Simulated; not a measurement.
Values are calculated unless marked as measured or tabulated.
Cm II, 95 electrons, occupied as [Rn] 5f6 7s2 7p1 (not the ground configuration). Level of theory: scalar-relativistic Kohn-Sham, LDA (Slater exchange, Perdew-Wang correlation), spin-polarised, spherical densities, finite nucleus; open shells are filled with parallel spins first (spin-orbit coupling, left out, can overturn this in heavy ions); Fermi nuclear charge, rms radius 5.8153 fm (a radial shooting solver on a logarithmic mesh with Libxc functionals). Some entries of the table are withheld. Estimate them.

orbital,occ.,eigenvalue (eV),<r> (bohr)
1s up,1,-128624.8,0.01281
1s down,1,-128624.8,0.01281
2s up,1,-24469.51,0.05374
2s down,1,-24469.46,0.05374
2p up,3,-20037.80,0.05066
2p down,3,-20037.75,0.05066
3s up,1,-6278.419,0.1388
3s down,1,-6277.672,0.1388
3p up,3,-5060.273,0.1439
3p down,3,-5059.498,0.1439
3d up,5,-4067.175,0.1312
3d down,5,-4066.545,0.1312
4s up,1,-1653.514,0.2991
4s down,1,-1652.958,0.2991
4p up,3,-1255.997,0.3240
4p down,3,-1255.480,0.3240
4d up,5,-878.7164,0.3353
4d down,5,-878.1474,0.3352
4f up,7,-487.4714,0.3276
4f down,7,-486.6798,0.3274
5s up,1,-390.9743,0.6134
5s down,1,-388.5234,0.6121
5p up,3,-265.0203,0.6922
5p down,3,-261.9754,0.6905
5d up,5,-138.6151,0.8030
5d down,5,-135.0788,0.8012
6s up,1,-71.9400,1.322
6s down,1,-68.7228,1.333
6p up,3,(1),1.618
6p down,3,(2),1.644
5f up,6,-23.3178,1.155
5f down,0,-19.8451,1.180
7s up,1,-13.2614,3.225
7s down,1,-12.4336,3.270
7p up,1,-7.6506,4.234
7p down,0,-6.9713,4.348

Answer. 
(1) 6p up eigenvalue (eV): -40.4381
(2) 6p down eigenvalue (eV): -38.0478

The calculation behind this needed 0.43 s of wall time on one thread (processor not recorded).
